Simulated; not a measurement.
`NC#C[SiH2][SiH3]` + `[OH][GeH]` → `[SiH3][O][GeH]` + `NC#C[SiH3]` at 700 K and 1 bar (cleavage of the Si–Si bond).

Gas-phase electronic energies from the program, PBE0-D4/def2-TZVP geometries. CCSD(T)/CBS adds triple-zeta CCSD(T) − MP2 to the extrapolated MP2 energy (def2 sets, frozen cores). For Ge outer-core shells are correlated without core-valence functions, which leaves a few kJ/mol of doubt a bond. Scalar relativity is left out up to krypton. Each species was taken in one conformer, which may not be the lowest.

| species | CCSD(T)/CBS energy (Eh) | H − E (kJ/mol) | S (J/(mol·K)) |
| --- | --- | --- | --- |
| `NC#C[SiH2][SiH3]` | -713.10657 | 299.2 | 526.1 |
| `[OH][GeH]` | -2152.47759 | 86.1 | 302.2 |
| `[SiH3][O][GeH]` | -2442.79250 | 150.9 | 403.6 |
| `NC#C[SiH3]` | -422.82576 | 227.8 | 433.2 |

H − E and S are ideal-gas, rigid-rotor, harmonic terms from PBE0-D4/def2-TZVP, for one conformer and one mirror image of each species. 1 Eh = 2625.50 kJ/mol, R = 8.31446 J/(mol·K).

Q: By hand: ΔE, ΔH, ΔS and ΔG.

A: ΔE = (-2442.79250) + (-422.82576) − (-713.10657) − (-2152.47759) = -0.03410 Eh = -89.5 kJ/mol. Δ(H − E) = 150.9 + 227.8 − 299.2 − 86.1 = -6.6, so ΔH = -96.1 kJ/mol. ΔS = 403.6 + 433.2 − 526.1 − 302.2 = 8.5 J/(mol·K). ΔG = -96.1 − 700 × (8.5)/1000 = -102.0 kJ/mol.

Q: By hand: the equilibrium constant, and the temperature at which ΔG would vanish if ΔH and ΔS stayed fixed.

A: log₁₀ K = −ΔG/(RT ln 10) = 7.6. ΔH and −TΔS have one sign here, so there is no such temperature.

The number of gas molecules stays the same, so ΔS is small and ΔH decides. A doubt of 5 kJ/mol in ΔE shifts log₁₀ K by 0.4 here. Other conformers and mirror images would add mixing entropy, several J/(mol·K) or more a flexible species. Modes under 60 cm⁻¹, often nearly free rotors, make the harmonic entropy too high. These are equilibria of isolated gas molecules and say nothing of rates. Largest T1 diagnostic: 0.016 (customary marks: 0.02 for closed shells, 0.045 for open ones).

ΔS is within the doubt of such terms, so its sign, and with it that verdict, could turn.

Wall times of runs on species here (4 to 12 atoms): PBE0-D4/def2-TZVP relaxation (4 runs), 7.5 to 99 s each; PBE0-D4/def2-TZVP vibrational analysis (4 runs), 14 s to 2.7 min each. They ran on 2 to 4 threads of AMD EPYC 7R13 or Arm Neoverse V1 (where recorded). Some hosts were shared, so the times are rough. The program was a development build.
